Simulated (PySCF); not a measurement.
**Electronic absorption of AlMe2(fmdMe)**

AlMe2(fmdMe), C5H13AlN2.
SMILES: `C[N]1C=[N](C)->[Al]1([CH3])[CH3]`

Computed, not measured: PySCF 2.14.0, density-fitted response routines, TDDFT CAM-B3LYP/def2-SVPD, vertical, gas phase, core orbitals frozen in the response. Isolated species at its PBE0-D3(BJ)/def2-SVP geometry (one conformer only).

```tsv
state	E (eV)	λ (nm)	ν̃ (cm⁻¹)	f	|μ| (D)	main configurations (H = HOMO, L = LUMO)
S1	5.66	219.2	45610	0.191	2.99	H→L+1 (95%)
S2	5.92	209.6	47710	0.0001	0.05	H→L (87%), H→L+3 (8%)
S3	6.41	193.6	51660	0.0005	0.14	H→L+2 (89%)
S4	6.57	188.8	52970	0.080	1.79	H-1→L (85%), H-1→L+3 (8%)
S5	6.58	188.4	53090	0.0003	0.11	H→L+3 (79%), H→L+5 (11%)
S6	6.78	182.9	54660	0.0080	0.56	H-2→L+1 (88%)
S7	6.89	180.0	55560	0.081	1.76	H-1→L+1 (96%)
S8	7.14	173.7	57580	0.0003	0.10	H-1→L+2 (55%), H-1→L+6 (40%)
S9	7.31	169.6	58960	0.015	0.73	H→L+4 (88%)
S10	7.32	169.4	59020	0.025	0.95	H-2→L (68%), H-1→L+4 (22%)
S11	7.48	165.8	60310	0.014	0.71	H→L+6 (75%), H→L+7 (11%)
S12	7.49	165.6	60400	0.0023	0.29	H→L+7 (75%), H→L+6 (11%)
S13	7.57	163.7	61090	0.0000	0.02	H→L+5 (71%), H-3→L+1 (10%), H→L+3 (9%)
S14	7.78	159.5	62710	0.0001	0.05	H-3→L+1 (82%), H→L+5 (8%)
S15	7.78	159.4	62740	0.018	0.78	H-1→L+3 (71%), H-1→L+7 (14%), H-1→L (9%)
```

Triplets (Tamm–Dancoff): T1 3.88 eV, H→L+1 (95%); T2 5.86 eV, H→L (86%), H→L+3 (8%); T3 6.30 eV, H→L+2 (83%); T4 6.32 eV, H-1→L (54%), H-2→L+1 (25%), H-1→L+3 (9%).

The lowest singlet comes at 219 nm (546 kJ/mol) in the ultraviolet; it is strong; its leading configuration is HOMO→LUMO+1 (95%). The lowest level is also the most intense of those listed (f = 0.191). S9/S10 and S14/S15 lie within about 0.01 eV of each other in each set. Löwdin shares by element: HOMO nitrogen 68%, carbon 14% or more (atoms not listed hold the other 19%); LUMO aluminium 46%, carbon 16% or more (atoms not listed hold the other 39%). The oscillator strengths of these states sum to 0.435; summed over the whole spectrum of an exact calculation they would give the number of electrons, 70 (Thomas–Reiche–Kuhn). Of the 15 states listed, 7 reach f = 0.01 and 6 stay under 0.0005. The listed states span 2.12 eV, and the widest gap between neighbours is 0.49 eV (S2 to S3). No computed singlet lies in the visible range (380 to 750 nm); the lowest, at 219 nm, stands 2.39 eV above its violet end (3.26 eV). The window holds the lowest 15 singlets.

Time and hardware: the TDDFT CAM-B3LYP/def2-SVPD run behind this (21 atoms in its input) took 76 s of wall time on 2 threads of Intel Xeon Platinum 8259CL, with a peak memory of 1.8 GiB. The host was shared with other jobs, which can slow a run.
